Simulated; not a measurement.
Born–Oppenheimer molecular dynamics of BrGe₂H₇ (10 atoms, charge 0, multiplicity 1). It starts at the highest image of a converged band. Of that band: Neighbouring images differ by up to 1.3 eV, so the band resolves the path poorly. A vibrational analysis at the climbing image gives one clearly imaginary mode, 740i cm⁻¹: a first-order saddle point.

Level of theory: RKS B3LYP-D4/def2-SVP.

```json
{
  "ensemble": "NVE (velocity Verlet)",
  "time step": "0.5 fs",
  "steps asked": "200",
  "starting velocities drawn for": "300 K",
  "seed": "6991"
}
```

Frames 5 fs apart, positions in Å, forces in eV/Å.

Velocities at 25 fs (Å/ps):

```
Ge -3.33 0.21 0.19
Ge 0.98 -0.50 1.17
H -1.38 1.16 24.62
H -5.24 24.95 -7.41
H -15.66 0.52 -24.11
H 2.76 -12.44 10.10
H 14.63 -4.52 2.56
H -11.99 2.65 7.85
Br 2.06 0.12 -1.43
H 23.23 -0.66 1.57
```

```xyz
10
Properties=species:S:1:pos:R:3:forces:R:3 time_fs=25 energy_less_start_eV=0.055 T=247
Ge -0.339 0.029 0.060 -0.28 0.17 -1.03
Ge -0.031 -0.012 2.859 -0.97 0.05 1.79
H -1.255 -0.281 3.845 0.77 0.11 -0.35
H 1.074 -1.029 2.961 0.40 -0.33 0.00
H 0.434 1.437 2.958 0.10 0.12 -0.15
H 1.183 0.121 0.413 0.05 -0.14 0.07
H -0.729 1.430 -0.335 0.02 0.36 -0.26
H -0.490 -1.165 -0.883 -0.02 -0.06 0.00
Br -3.040 -0.144 0.776 0.01 -0.10 -0.27
H -0.966 -0.250 1.592 -0.08 -0.19 0.19
10
Properties=species:S:1:pos:R:3:forces:R:3 time_fs=30 energy_less_start_eV=-0.033 T=332
Ge -0.356 0.030 0.059 -0.18 0.35 -1.07
Ge -0.029 -0.014 2.868 -0.21 0.39 1.95
H -1.161 -0.261 3.914 0.41 0.02 -0.13
H 1.131 -0.975 2.930 0.37 -0.27 0.06
H 0.371 1.462 2.825 0.11 0.03 -0.03
H 1.183 0.043 0.465 -0.33 -0.08 -0.10
H -0.657 1.463 -0.357 0.05 0.10 -0.18
H -0.550 -1.168 -0.856 0.04 -0.13 -0.19
Br -3.029 -0.144 0.768 0.18 0.01 -0.31
H -0.877 -0.285 1.620 -0.44 -0.42 -0.02
10
Properties=species:S:1:pos:R:3:forces:R:3 time_fs=35 energy_less_start_eV=-0.100 T=397
Ge -0.373 0.032 0.055 -0.82 0.34 -1.44
Ge -0.026 -0.015 2.883 1.86 0.04 0.49
H -0.993 -0.240 3.981 -0.63 -0.14 0.93
H 1.255 -0.971 2.913 -0.73 0.63 0.07
H 0.333 1.487 2.686 -0.01 -0.38 0.10
H 1.121 -0.053 0.498 0.02 0.04 -0.04
H -0.575 1.514 -0.420 0.05 -0.56 0.07
H -0.599 -1.190 -0.865 0.11 0.26 -0.03
Br -3.018 -0.143 0.760 0.29 0.15 -0.34
H -0.879 -0.417 1.655 -0.15 -0.38 0.19
10
Properties=species:S:1:pos:R:3:forces:R:3 time_fs=40 energy_less_start_eV=-0.289 T=580
Ge -0.394 0.035 0.046 -1.21 -0.55 -1.03
Ge -0.019 -0.016 2.901 -0.58 -0.49 1.36
H -0.914 -0.236 4.197 0.48 0.27 -0.57
H 1.250 -0.852 2.915 0.33 -0.12 0.14
H 0.293 1.443 2.567 -0.08 0.13 0.07
H 1.061 -0.141 0.526 0.20 0.08 0.18
H -0.484 1.463 -0.475 -0.13 0.21 -0.11
H -0.622 -1.163 -0.888 0.08 0.13 -0.17
Br -3.007 -0.143 0.750 0.53 0.30 -0.42
H -0.910 -0.629 1.739 0.39 0.04 0.57
10
Properties=species:S:1:pos:R:3:forces:R:3 time_fs=45 energy_less_start_eV=-0.503 T=786
Ge -0.418 0.037 0.034 -1.06 -0.46 -0.96
Ge -0.012 -0.018 2.922 -0.36 -0.52 1.79
H -0.754 -0.176 4.315 0.32 0.34 -0.53
H 1.310 -0.747 2.948 0.58 -0.17 0.13
H 0.233 1.418 2.464 -0.22 0.16 0.03
H 1.030 -0.209 0.589 -0.40 0.14 0.09
H -0.420 1.445 -0.552 -0.13 0.24 -0.04
H -0.627 -1.107 -0.953 0.04 -0.09 -0.28
Br -2.993 -0.141 0.739 1.12 0.37 -0.40
H -0.867 -0.843 1.943 0.11 0.00 0.16
10
Properties=species:S:1:pos:R:3:forces:R:3 time_fs=50 energy_less_start_eV=-0.730 T=1006
Ge -0.446 0.037 0.018 -1.50 0.04 -1.94
Ge -0.007 -0.022 2.950 1.85 -0.47 0.80
H -0.533 -0.038 4.345 -0.42 0.26 0.92
H 1.472 -0.666 3.008 -0.77 0.54 -0.07
H 0.124 1.419 2.371 -0.29 -0.37 0.09
H 0.921 -0.249 0.675 -0.23 0.02 0.12
H -0.389 1.469 -0.631 -0.12 -0.41 0.36
H -0.620 -1.060 -1.071 0.09 0.17 0.13
Br -2.976 -0.138 0.728 1.59 0.31 -0.29
H -0.799 -1.061 2.186 -0.20 -0.09 -0.13
10
Properties=species:S:1:pos:R:3:forces:R:3 time_fs=55 energy_less_start_eV=-1.045 T=1310
Ge -0.479 0.038 -0.004 -1.95 -0.36 -1.85
Ge 0.004 -0.028 2.981 0.29 -0.72 2.23
H -0.382 0.157 4.511 -0.07 0.01 -0.62
H 1.493 -0.479 3.054 -0.07 0.17 -0.21
H -0.053 1.350 2.296 -0.28 -0.11 -0.02
H 0.764 -0.286 0.792 0.16 -0.19 0.13
H -0.383 1.426 -0.636 -0.03 0.29 0.20
H -0.594 -0.983 -1.167 0.07 0.00 0.17
Br -2.955 -0.134 0.715 1.74 0.22 -0.26
H -0.764 -1.278 2.414 0.15 0.70 0.24
10
Properties=species:S:1:pos:R:3:forces:R:3 time_fs=60 energy_less_start_eV=-1.270 T=1529
Ge -0.518 0.037 -0.032 -1.41 -0.42 -0.90
Ge 0.015 -0.035 3.018 -0.46 0.58 2.74
H -0.261 0.353 4.567 -0.09 -0.29 -0.86
H 1.507 -0.249 3.050 0.71 -0.13 -0.31
H -0.297 1.247 2.222 -0.19 -0.11 0.14
H 0.625 -0.364 0.921 -0.20 -0.16 -0.53
H -0.384 1.441 -0.590 0.08 0.45 0.18
H -0.551 -0.908 -1.233 0.01 -0.28 -0.13
Br -2.928 -0.130 0.701 1.61 0.10 -0.28
H -0.706 -1.354 2.684 -0.05 0.27 -0.05
10
Properties=species:S:1:pos:R:3:forces:R:3 time_fs=65 energy_less_start_eV=-1.465 T=1717
Ge -0.562 0.035 -0.064 -1.19 0.20 -1.30
Ge 0.026 -0.041 3.065 1.05 1.40 0.82
H -0.165 0.494 4.462 -0.25 0.08 0.86
H 1.628 -0.046 2.974 -0.89 -0.20 -0.30
H -0.578 1.110 2.185 0.23 -0.37 0.42
H 0.455 -0.481 0.943 0.11 -0.22 -0.37
H -0.370 1.536 -0.495 0.02 -0.55 0.35
H -0.508 -0.885 -1.316 -0.10 0.12 0.09
Br -2.897 -0.125 0.687 1.16 -0.02 -0.33
H -0.658 -1.375 2.944 -0.13 -0.43 -0.25
10
Properties=species:S:1:pos:R:3:forces:R:3 time_fs=70 energy_less_start_eV=-1.680 T=1924
Ge -0.610 0.033 -0.099 -0.78 -0.34 -1.00
Ge 0.040 -0.043 3.114 -0.01 0.69 1.16
H -0.118 0.636 4.501 0.00 -0.26 0.20
H 1.581 0.106 2.830 -0.55 -0.36 -0.13
H -0.812 0.900 2.238 0.27 -0.01 0.19
H 0.309 -0.652 0.883 0.28 -0.20 0.03
H -0.347 1.531 -0.327 0.10 -0.12 0.06
H -0.490 -0.838 -1.385 -0.22 0.32 0.01
Br -2.861 -0.120 0.671 0.43 -0.10 -0.38
H -0.625 -1.460 3.151 0.47 0.38 -0.15
10
Properties=species:S:1:pos:R:3:forces:R:3 time_fs=75 energy_less_start_eV=-1.739 T=1982
Ge -0.660 0.030 -0.138 0.41 -1.01 0.10
Ge 0.054 -0.042 3.168 -1.17 0.74 2.06
H -0.073 0.718 4.592 0.24 -0.63 -0.70
H 1.433 0.183 2.646 0.80 -0.14 -0.25
H -0.989 0.686 2.337 0.08 0.31 -0.01
H 0.213 -0.856 0.811 -0.18 0.35 -0.33
H -0.299 1.500 -0.141 0.20 0.28 -0.08
H -0.522 -0.723 -1.460 -0.23 0.20 -0.43
Br -2.825 -0.116 0.654 -0.56 -0.14 -0.30
H -0.494 -1.482 3.320 0.41 0.06 -0.07
10
Properties=species:S:1:pos:R:3:forces:R:3 time_fs=80 energy_less_start_eV=-1.822 T=2063
Ge -0.709 0.024 -0.176 1.58 -0.10 -0.53
Ge 0.064 -0.038 3.228 0.12 0.52 -0.34
H 0.027 0.675 4.561 0.28 0.24 0.53
H 1.402 0.217 2.429 -0.48 -0.18 0.52
H -1.133 0.533 2.445 0.34 0.11 0.21
H 0.090 -0.993 0.674 0.05 0.21 -0.13
H -0.214 1.502 0.025 -0.11 -0.58 -0.23
H -0.610 -0.551 -1.616 -0.21 0.39 0.05
Br -2.791 -0.112 0.637 -1.76 -0.13 -0.03
H -0.269 -1.498 3.472 0.18 -0.47 -0.04
```

Of the whole run (100 fs, mean temperature of the second half 1788 K): The conserved energy stayed within 0.095 meV per atom of its start (net change 0.041 meV per atom), so the integration is sound. The kinetic energy rose, since the run started high on the potential surface and went downhill. It ends in pieces (BrGeH3 + GeH4), so much of that is their flight and rotation, not heat. A run of 0.1 ps of so small a system gives no equilibrium averages. The orbitals stay closed-shell, which can raise the energy where a bond breaks towards radicals; this wasn't checked here.

Time of the run: 9.9 min on 4 threads of Arm Neoverse V1 (shared host), peak memory 0.4 GiB.
